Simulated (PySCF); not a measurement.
**NbCpOBr2: computed shieldings and shifts**

NbCpOBr2, C5H5Br2NbO, point group C1.

Geometry (Å), atoms numbered from 1 in this order:
```xyz
14

Nb    0.234    0.001   -1.313
C    -1.246   -0.105    0.764
C    -0.515    1.102    0.791
C     0.871    0.781    0.862
C     0.990   -0.629    0.873
C    -0.319   -1.175    0.791
H    -2.326   -0.198    0.659
H    -0.933    2.106    0.745
H     1.696    1.492    0.881
H     1.922   -1.192    0.899
H    -0.567   -2.234    0.753
O     1.827    0.003   -1.882
Br   -0.824    1.950   -2.391
Br   -0.828   -1.946   -2.390
```

GIAO calculations in PySCF on the PBE0-D3(BJ)/def2-SVP structure: isolated species, scalar relativity only through the core potential, equivalent atoms averaged; basis pcSseg-1 (def2-TZVP on Nb).

Question: Give the isotropic shieldings (ppm) with KT2, PBE0.

Answer: 
| atoms | environment | KT2 | PBE0 |
| --- | --- | --- | --- |
| Br13/Br14 | bromine bonded to Nb | 1749 | 1858 |
| O12 | oxygen bonded to Nb | -594.5 | -687.3 |
| C2/C3/C4/C5/C6 | carbon bonded to 2 C, Nb, H | 74.0 | 66.1 |
| H7/H8/H9/H10/H11 | hydrogen on a carbon bonded to 2 C, Nb | 24.82 | 24.70 |
| HOMO–LUMO gap (eV) | – | 2.86 | 4.78 |

Question: And the chemical shifts, against references computed in the same way?

Answer: 
```csv
atoms,"nucleus, reference",KT2,PBE0
Br13/Br14,"79Br, HBr",828,726
O12,"17O, H2O",925.2,1021.9
C2/C3/C4/C5/C6,"13C, TMS",109.3,118.4
H7/H8/H9/H10/H11,"1H, TMS",6.35,6.56
```

Question: Which part of the shielding of Br13/Br14 depends on the functional?

Answer: Diamagnetic: KT2 3129, PBE0 3125 ppm; paramagnetic: KT2 -1380, PBE0 -1267 ppm. The diamagnetic part, set mainly by inner electrons, hardly moves; the paramagnetic part goes with low-lying magnetically allowed excitations and carries the spread.

Nb is described by an effective core potential, so it has no shielding of its own here; spin–orbit effects on the atoms bonded to it, which can be large, are absent, and the values of these neighbours are rough. Relativistic effects, spin–orbit coupling among them, are left out; they matter for Br and for the light atoms bonded to it. The averaged C atoms aren't alike in the static structure (σ from 65 to 82 ppm); the average presumes fast exchange among these sites. Unscaled 17O shifts of doubly bonded oxygen tend to come out too high, by tens of ppm or more. Experimental scales use liquid or dissolved standards, which lie at an offset from isolated H2O (liquid H2O: subtract about 36 ppm).

Wall time of the runs with 14 atoms in the input: PBE0/pcSseg-1 Nb:def2-TZVP NMR shielding, 1.8 min; KT2/pcSseg-1 Nb:def2-TZVP NMR shielding, 2.3 min. They ran on one thread of Arm Neoverse V1. The times give a sense of scale, and aren't a controlled comparison. The hosts were shared, so the times are rough.
